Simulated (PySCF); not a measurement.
Isomers of C6H11F2NSi.

All values: PBE0/pcSseg-1 (PySCF) at GFN2-xTB geometries, gas phase, one conformer each.

Problem. Rank by HOMO–LUMO gap, highest first.
A. `[F:1][C@@H:2]1[CH2:3][CH2:4][NH:5][Si@H:6]1[C@@H:7]1[CH2:8][C@@H:9]1[F:10]` with N5–Si6–C7–C8 15°, F1–C2–C3–C4 -160°, C2–C3–C4–N5 33°, C3–C4–N5–Si6 -8°, C4–N5–Si6–C7 -131°
B. `[F:1][CH:2]([F:3])[C@@:4]1([N:5]2[CH2:6][CH2:7]2)[CH2:8][CH2:9][SiH2:10]1` with F1–C2–C4–N5 64°, C2–C4–N5–C6 167°, C4–N5–C6–C7 -112°, C2–C4–C8–C9 102°, C4–C8–C9–Si10 11°, C8–C9–Si10–C4 -9°
C. `[F:1][C@@H:2]1[CH2:3][CH2:4][NH:5][Si@@H:6]1[C@H:7]1[CH2:8][C@@H:9]1[F:10]` with N5–Si6–C7–C8 72°, F1–C2–C3–C4 -80°, C2–C3–C4–N5 -40°, C3–C4–N5–Si6 23°, C4–N5–Si6–C7 116°
D. `[CH2:1]=[C:2]1[SiH2:3][N:4]([CH3:5])[CH2:6][C@@H:7]1[CH:8]([F:9])[F:10]` with C6–C7–C8–F9 63°, C1–C2–Si3–N4 169°, C2–Si3–N4–C5 -171°, Si3–N4–C6–C7 30°, N4–C6–C7–C8 82°
E. `[CH:1]#[C:2][SiH2:3][N:4]([CH3:5])[CH2:6][CH2:7][CH:8]([F:9])[F:10]` with C2–Si3–N4–C5 -101°, Si3–N4–C6–C7 104°, N4–C6–C7–C8 -176°, C6–C7–C8–F9 176°
F. `[CH2:1]=[C:2]([F:3])[C@@H:4]1[CH2:5][C@@H:6]([F:7])[CH2:8][N:9]1[SiH3:10]` with C1–C2–C4–C5 -144°, C2–C4–C5–C6 -91°, C4–C5–C6–F7 -131°, C5–C6–C8–N9 -11°, C6–C8–N9–Si10 -170°

Solution. A (7.64 eV), C (7.42 eV), B (6.97 eV), F (6.76 eV), E (6.40 eV), D (6.01 eV).

Problem. Rank by LUMO energy, lowest first.
A. `[F:1][C@@H:2]1[CH2:3][CH2:4][NH:5][Si@@H:6]1[C@H:7]1[CH2:8][C@@H:9]1[F:10]` with N5–Si6–C7–C8 72°, F1–C2–C3–C4 -80°, C2–C3–C4–N5 -40°, C3–C4–N5–Si6 23°, C4–N5–Si6–C7 116°
B. `[F:1][C@@H:2]1[CH2:3][CH2:4][NH:5][Si@H:6]1[C@@H:7]1[CH2:8][C@@H:9]1[F:10]` with N5–Si6–C7–C8 15°, F1–C2–C3–C4 -160°, C2–C3–C4–N5 33°, C3–C4–N5–Si6 -8°, C4–N5–Si6–C7 -131°
C. `[H]/[N:10]=[C:9]1\[C@H:3]([SiH2:2][CH3:1])[CH2:4][C@:5]1([F:6])[CH2:7][F:8]` with C1–Si2–C3–C4 54°, C4–C5–C7–F8 -44°
D. `[CH2:1]=[CH:2][Si@@H:3]1[NH:4][CH2:5][CH2:6][C@@H:7]1[CH:8]([F:9])[F:10]` with C1–C2–Si3–N4 18°, C6–C7–C8–F9 -175°, C2–Si3–N4–C5 -127°, Si3–N4–C5–C6 33°, N4–C5–C6–C7 -43°, C5–C6–C7–C8 157°
E. `[F:1][CH:2]([F:3])[C@@:4]1([N:5]2[CH2:6][CH2:7]2)[CH2:8][CH2:9][SiH2:10]1` with F1–C2–C4–N5 64°, C2–C4–N5–C6 167°, C4–N5–C6–C7 -112°, C2–C4–C8–C9 102°, C4–C8–C9–Si10 11°, C8–C9–Si10–C4 -9°
F. `[CH2:1]=[CH:2][Si@@H:3]1[NH:4][CH2:5][CH2:6][C@H:7]1[CH:8]([F:9])[F:10]` with C1–C2–Si3–N4 -124°, C6–C7–C8–F9 64°, C2–Si3–N4–C5 -117°, Si3–N4–C5–C6 -21°, N4–C5–C6–C7 40°, C5–C6–C7–C8 -163°

Solution. C (-0.85 eV), D (-0.61 eV), F (-0.38 eV), E (0.23 eV), A (0.75 eV), B (0.90 eV).

Problem. Rank by dipole moment, lowest first.
A. `[CH3:1][CH2:2][C@@H:3]1[C@@H:4]2[NH:5][SiH2:6][C@@:7]1([F:8])[C@@H:9]2[F:10]` with C1–C2–C3–C4 161°
B. `[CH2:1]=[C:2]([F:3])[C@@H:4]1[CH2:5][C@@H:6]([F:7])[CH2:8][N:9]1[SiH3:10]` with C1–C2–C4–C5 -144°, C2–C4–C5–C6 -91°, C4–C5–C6–F7 -131°, C5–C6–C8–N9 -11°, C6–C8–N9–Si10 -170°
C. `[F:1][CH:2]([F:3])[C@@:4]1([N:5]2[CH2:6][CH2:7]2)[CH2:8][CH2:9][SiH2:10]1` with F1–C2–C4–N5 64°, C2–C4–N5–C6 167°, C4–N5–C6–C7 -112°, C2–C4–C8–C9 102°, C4–C8–C9–Si10 11°, C8–C9–Si10–C4 -9°
D. `[CH:1]#[C:2][SiH2:3][N:4]([CH3:5])[CH2:6][CH2:7][CH:8]([F:9])[F:10]` with C2–Si3–N4–C5 -101°, Si3–N4–C6–C7 104°, N4–C6–C7–C8 -176°, C6–C7–C8–F9 176°
E. `[CH2:1]=[C:2]([F:3])[C@@H:4]1[CH2:5][C@H:6]([F:7])[CH2:8][N:9]1[SiH3:10]` with C1–C2–C4–C5 -121°, C2–C4–C5–C6 -129°, C4–C5–C6–F7 148°, C5–C6–C8–N9 -39°, C6–C8–N9–Si10 -166°
F. `[CH2:1]=[CH:2]/[C:3]([CH3:4])=[N:5]\[C@@H:6]([SiH3:7])[CH:8]([F:9])[F:10]` with C1–C2–C3–C4 0°, C3–N5–C6–Si7 90°, N5–C6–C8–F9 -156°

Solution. B (1.63 D), D (1.85 D), E (2.21 D), C (2.93 D), A (3.13 D), F (3.39 D).

All values together:

| SMILES | μ (D) | HOMO (eV) | LUMO (eV) | lowest IAO charge (e) | highest IAO charge (e) | lowest Hirshfeld charge (e) | highest Hirshfeld charge (e) |
| --- | --- | --- | --- | --- | --- | --- | --- |
| C=C(F)[C@@H]1C[C@@H](F)CN1[SiH3] | 1.63 | -6.63 | 0.12 | -0.516 (N) | +0.739 (Si) | -0.178 (N) | +0.340 (Si) |
| [H]/N=C1\[C@H]([SiH2]C)C[C@]1(F)CF | 1.97 | -7.47 | -0.85 | -0.717 (C) | +0.763 (Si) | -0.226 (N) | +0.346 (Si) |
| C=C(F)[C@@H]1C[C@H](F)CN1[SiH3] | 2.21 | -6.69 | 0.13 | -0.523 (N) | +0.738 (Si) | -0.178 (N) | +0.335 (Si) |
| FC(F)[C@@]1(N2CC2)CC[SiH2]1 | 2.93 | -6.74 | 0.23 | -0.539 (C) | +0.728 (Si) | -0.166 (C) | +0.338 (Si) |
| CC[C@@H]1[C@@H]2N[SiH2][C@@]1(F)[C@@H]2F | 3.13 | -6.87 | -0.12 | -0.688 (N) | +0.849 (Si) | -0.240 (N) | +0.373 (Si) |
| C=C[Si@@H]1NCC[C@H]1C(F)F | 2.82 | -6.58 | -0.38 | -0.691 (N) | +1.014 (Si) | -0.248 (N) | +0.375 (Si) |
| C=C[Si@@H]1NCC[C@@H]1C(F)F | 3.14 | -6.92 | -0.61 | -0.686 (N) | +1.009 (Si) | -0.241 (N) | +0.387 (Si) |
| C=C1[SiH2]N(C)C[C@@H]1C(F)F | 2.32 | -6.52 | -0.51 | -0.515 (N) | +0.863 (Si) | -0.174 (N) | +0.358 (Si) |
| C#C[SiH2]N(C)CCC(F)F | 1.85 | -6.61 | -0.22 | -0.510 (N) | +0.900 (Si) | -0.169 (N) | +0.385 (Si) |
| F[C@@H]1CCN[Si@H]1[C@@H]1C[C@@H]1F | 2.08 | -6.74 | 0.90 | -0.688 (N) | +1.025 (Si) | -0.240 (N) | +0.379 (Si) |
| F[C@@H]1CCN[Si@@H]1[C@H]1C[C@@H]1F | 2.94 | -6.67 | 0.75 | -0.691 (N) | +1.012 (Si) | -0.250 (N) | +0.383 (Si) |
| C=C/C(C)=N\[C@@H]([SiH3])C(F)F | 3.39 | -7.38 | -1.62 | -0.439 (C) | +0.607 (Si) | -0.141 (N) | +0.305 (Si) |

Conformers: `[CH2:1]=[C:2]([F:3])[C@@H:4]1[CH2:5][C@@H:6]([F:7])[CH2:8][N:9]1[SiH3:10]` with C1–C2–C4–C5 -144°, C2–C4–C5–C6 -91°, C4–C5–C6–F7 -131°, C5–C6–C8–N9 -11°, C6–C8–N9–Si10 -170°; `[H]/[N:10]=[C:9]1\[C@H:3]([SiH2:2][CH3:1])[CH2:4][C@:5]1([F:6])[CH2:7][F:8]` with C1–Si2–C3–C4 54°, C4–C5–C7–F8 -44°; `[CH2:1]=[C:2]([F:3])[C@@H:4]1[CH2:5][C@H:6]([F:7])[CH2:8][N:9]1[SiH3:10]` with C1–C2–C4–C5 -121°, C2–C4–C5–C6 -129°, C4–C5–C6–F7 148°, C5–C6–C8–N9 -39°, C6–C8–N9–Si10 -166°; `[F:1][CH:2]([F:3])[C@@:4]1([N:5]2[CH2:6][CH2:7]2)[CH2:8][CH2:9][SiH2:10]1` with F1–C2–C4–N5 64°, C2–C4–N5–C6 167°, C4–N5–C6–C7 -112°, C2–C4–C8–C9 102°, C4–C8–C9–Si10 11°, C8–C9–Si10–C4 -9°; `[CH3:1][CH2:2][C@@H:3]1[C@@H:4]2[NH:5][SiH2:6][C@@:7]1([F:8])[C@@H:9]2[F:10]` with C1–C2–C3–C4 161°; `[CH2:1]=[CH:2][Si@@H:3]1[NH:4][CH2:5][CH2:6][C@H:7]1[CH:8]([F:9])[F:10]` with C1–C2–Si3–N4 -124°, C6–C7–C8–F9 64°, C2–Si3–N4–C5 -117°, Si3–N4–C5–C6 -21°, N4–C5–C6–C7 40°, C5–C6–C7–C8 -163°; `[CH2:1]=[CH:2][Si@@H:3]1[NH:4][CH2:5][CH2:6][C@@H:7]1[CH:8]([F:9])[F:10]` with C1–C2–Si3–N4 18°, C6–C7–C8–F9 -175°, C2–Si3–N4–C5 -127°, Si3–N4–C5–C6 33°, N4–C5–C6–C7 -43°, C5–C6–C7–C8 157°; `[CH2:1]=[C:2]1[SiH2:3][N:4]([CH3:5])[CH2:6][C@@H:7]1[CH:8]([F:9])[F:10]` with C6–C7–C8–F9 63°, C1–C2–Si3–N4 169°, C2–Si3–N4–C5 -171°, Si3–N4–C6–C7 30°, N4–C6–C7–C8 82°; `[CH:1]#[C:2][SiH2:3][N:4]([CH3:5])[CH2:6][CH2:7][CH:8]([F:9])[F:10]` with C2–Si3–N4–C5 -101°, Si3–N4–C6–C7 104°, N4–C6–C7–C8 -176°, C6–C7–C8–F9 176°; `[F:1][C@@H:2]1[CH2:3][CH2:4][NH:5][Si@H:6]1[C@@H:7]1[CH2:8][C@@H:9]1[F:10]` with N5–Si6–C7–C8 15°, F1–C2–C3–C4 -160°, C2–C3–C4–N5 33°, C3–C4–N5–Si6 -8°, C4–N5–Si6–C7 -131°; `[F:1][C@@H:2]1[CH2:3][CH2:4][NH:5][Si@@H:6]1[C@H:7]1[CH2:8][C@@H:9]1[F:10]` with N5–Si6–C7–C8 72°, F1–C2–C3–C4 -80°, C2–C3–C4–N5 -40°, C3–C4–N5–Si6 23°, C4–N5–Si6–C7 116°; `[CH2:1]=[CH:2]/[C:3]([CH3:4])=[N:5]\[C@@H:6]([SiH3:7])[CH:8]([F:9])[F:10]` with C1–C2–C3–C4 0°, C3–N5–C6–Si7 90°, N5–C6–C8–F9 -156°.

Cost: 12 timed runs behind this (PBE0/pcSseg-1 NMR shielding; inputs of 21 atoms) needed 51 to 99 s of wall time each (median 61 s), on one thread of various Arm Neoverse processors. The hosts were shared with other jobs.
